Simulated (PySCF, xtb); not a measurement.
C2H2BF2N, SMILES N1[C@@H](F)B(F)C=1.

Harmonic wavenumbers (cm⁻¹) from GFN2-xTB in xtb at its own minimum, in rising order: 166, 224, 311, 404, 546, 682, 828, 864, 968, 976, 1071, 1110, 1158, 1266, 1376, 1587, 2955, 3114.

Task: What does PySCF 2.14.0 with PBE-D3(BJ)/def2-SVP give at its own minimum? (The exact figures need the calculation; the answer reports its results.)

Result: 154, 200, 368, 470, 578, 659, 797, 855, 920, 985, 1086, 1162, 1216, 1312, 1449, 1510, 3020, 3109. Paired by order, the mean absolute difference is 39 cm⁻¹ and the zero-point energies are 28.0 and 28.4 kcal/mol.
